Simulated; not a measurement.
All-electron atom: At II in [Xe] 4f14 5d9.5 6s2 6p4 6d0.5 (fractional occupations, a model configuration). Calculated with a radial shooting solver on a logarithmic mesh with Libxc functionals: Dirac Kohn-Sham, exchange-only LDA, spin-unpolarised, spherical densities, finite nucleus; open shells fill j = l - 1/2 first; Fermi nuclear charge, rms radius 5.5391 fm.

Radial electron density D(r) = 4 pi r^2 rho(r):

```
   r/bohr * D(r) (the largest magnitude, 161, reaches the edge; | marks zero)
 0.002154 |             *
 0.002548 |                *
  0.00299 |                    *
 0.003508 |                       *
 0.004117 |                           *
  0.00487 |                               *
 0.005715 |                                   *
 0.006707 |                                      *
 0.007934 |                                         *
 0.009311 |                                          *
  0.01093 |                                          *
  0.01282 |                                         *
  0.01517 |                                       *
   0.0178 |                                      *
  0.02089 |                                     *
  0.02471 |                                       *
    0.029 |                                           *
  0.03403 |                                                *
  0.03993 |                                                    *
  0.04724 |                                                      *
  0.05543 |                                                    *
  0.06505 |                                                *
  0.07695 |                                           *
   0.0903 |                                           *
    0.106 |                                               *
   0.1244 |                                                   *
   0.1471 |                                                 *
   0.1726 |                                          *
   0.2026 |                                 *
   0.2397 |                             *
   0.2812 |                                *
     0.33 |                                   *
   0.3873 |                                *
   0.4581 |                       *
   0.5376 |               *
   0.6309 |           *
   0.7463 |         *
   0.8758 |        *
    1.028 |      *
    1.206 |    *
    1.427 |  *
    1.674 | *
    1.965 | *
    2.324 |*
    2.728 |*
    3.201 *
    3.756 *
    4.443 *
    5.214 *
    6.119 *
    7.239 *
    8.495 *
    9.968 *
     11.7 *
    13.84 *
```

D(r) has 4 maxima, at r = 0.0102, 0.0472, 0.130, 0.333 bohr, and minima at 0.0202, 0.0834, 0.236 bohr, inside which lie 2.04, 10.97, 30.05 electrons.

Run time: the calculation behind this took 0.18 s of wall time on one thread of Arm Neoverse V2. The host was shared, so the time is rough.
